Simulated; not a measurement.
Ln(OMe)3: PBE0-D4/def2-SVP single points on relaxed structures, gas phase. Core potentials for Ce, Gd, Pr, no spin–orbit coupling. HOMO and LUMO are taken over both spins. With an open 4f shell the SCF may have ended above the lowest state. The structures are stationary points that may keep the symmetry of their start.

```
            species  atoms    state            geometry  HOMO (eV)  LUMO (eV)  gap (eV)  point group (within 0.1 Å)
Pr(OMe)3 (C3H9O3Pr)     16  triplet  r2SCAN-D4/def2-SVP      -6.34      -1.15      5.19                           –
Gd(OMe)3 (C3H9GdO3)     16    octet  r2SCAN-D4/def2-SVP      -6.60      -1.40      5.20                           –
```

Problem. Estimate the rows for Ce(OMe)3 (C3H9CeO3) (doublet, PBE-D4/def2-SVP geometry).

Solution. 
```json
{"species": "Ce(OMe)3 (C3H9CeO3)", "atoms": "16", "state": "doublet", "geometry": "PBE-D4/def2-SVP", "HOMO (eV)": "-5.01", "LUMO (eV)": "-1.10", "gap (eV)": "3.91", "point group (within 0.1 Å)": "–"}
```

The gap (eV) runs from 3.91 (Ce(OMe)3) to 5.20 (Gd(OMe)3).

Cost: 9 of the runs behind this (inputs of 16 atoms) took 9 s to 12 min of wall time each (median 1.9 min), on 4 threads of various Arm Neoverse and Intel Xeon processors. The hosts were shared, and the program was a development build.
